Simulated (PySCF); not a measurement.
C$_{3}$H$_{7}$NO, charge +1, doublet (typed; the unrestricted solution is spin-contaminated), geometry from GFN2-xTB (a state made from the parent by changing its charge; the spin is typed, not shown lowest). Base run: MP2/STO-3G (PySCF).

PySCF was given this input:
```python
from pyscf import gto, scf, mp

mol = gto.M(
    atom='''
C     1.68329532   -0.09113492    0.47107214
N     0.30909104   -0.14608122    0.16349990
C    -0.42617618   -1.34232541    0.28466214
C    -0.34916912    0.93542627   -0.43101806
O    -1.52597055    0.94316640   -0.61483085
H     2.04633719    0.93710356    0.48465930
H     1.87719781   -0.57056285    1.43783359
H     2.28710937   -0.66123588   -0.25266241
H    -1.47165484   -1.09054420    0.51899731
H    -0.49417325   -1.88764987   -0.67172278
H     0.02006589   -2.01902430    1.01297292
H     0.33154470    1.75735509   -0.70422756
''',
    basis='sto-3g',
    charge=1,
    spin=1,
    verbose=4,
)

mf = scf.UHF(mol)
mf.kernel()

pt = mp.MP2(mf, frozen=5)
pt.kernel()
print('E(MP2) = %.10f' % pt.e_tot)
```

Variants of this job, named by their change:

```json
[
 {"change": "base", "basis functions": "32", "E (Eh)": "-243.86963", "MP2 correlation (Eh)": "-0.22581", "SCF-reference HOMO (eV)": "-17.14", "core-seconds (rough)": "0.7"},
 {"change": "basis = 6-31G", "basis functions": "59", "E (Eh)": "-247.03230", "MP2 correlation (Eh)": "-0.45102", "SCF-reference HOMO (eV)": "-18.76", "core-seconds (rough)": "2"},
 {"change": "basis = 3-21G", "basis functions": "59", "E (Eh)": "-245.77796", "MP2 correlation (Eh)": "-0.45258", "SCF-reference HOMO (eV)": "-18.70", "core-seconds (rough)": "1"},
 {"change": "basis = pcseg-0", "basis functions": "59", "E (Eh)": "-246.42184", "MP2 correlation (Eh)": "-0.46209", "SCF-reference HOMO (eV)": "-19.00", "core-seconds (rough)": "2"},
 {"change": "basis = 6-31G*", "basis functions": "84", "E (Eh)": "-247.35940", "MP2 correlation (Eh)": "-0.66278", "SCF-reference HOMO (eV)": "-18.80", "core-seconds (rough)": "4"},
 {"change": "basis = def2-SV(P)", "basis functions": "84", "E (Eh)": "-247.15392", "MP2 correlation (Eh)": "-0.66188", "SCF-reference HOMO (eV)": "-18.95", "core-seconds (rough)": "3"},
 {"change": "basis = 6-31+G*", "basis functions": "104", "E (Eh)": "-247.36777", "MP2 correlation (Eh)": "-0.66853", "SCF-reference HOMO (eV)": "-18.83", "core-seconds (rough)": "7"},
 {"change": "basis = def2-SVP", "basis functions": "105", "E (Eh)": "-247.22219", "MP2 correlation (Eh)": "-0.70748", "SCF-reference HOMO (eV)": "-18.89", "core-seconds (rough)": "10"},
 {"change": "basis = cc-pVDZ", "basis functions": "105", "E (Eh)": "-247.42873", "MP2 correlation (Eh)": "-0.70798", "SCF-reference HOMO (eV)": "-18.72", "core-seconds (rough)": "10"},
 {"change": "basis = pc-1", "basis functions": "105", "E (Eh)": "-247.34675", "MP2 correlation (Eh)": "-0.71259", "SCF-reference HOMO (eV)": "-18.88", "core-seconds (rough)": "10"},
 {"change": "basis = 6-31G**", "basis functions": "105", "E (Eh)": "-247.41278", "MP2 correlation (Eh)": "-0.70339", "SCF-reference HOMO (eV)": "-18.77", "core-seconds (rough)": "10"},
 {"change": "basis = pcseg-1", "basis functions": "105", "E (Eh)": "-247.34364", "MP2 correlation (Eh)": "-0.71226", "SCF-reference HOMO (eV)": "-18.88", "core-seconds (rough)": "10"},
 {"change": "basis = 6-311G**", "basis functions": "132", "E (Eh)": "-247.51504", "MP2 correlation (Eh)": "-0.75204", "SCF-reference HOMO (eV)": "-18.77", "core-seconds (rough)": "20"}
]
```

Totals compare only among sets that treat the same electrons; sets with core potentials leave the core out.

Open shells are given as the SCF converged; they aren't shown to be the lowest states, and a large step between rows can be another state.
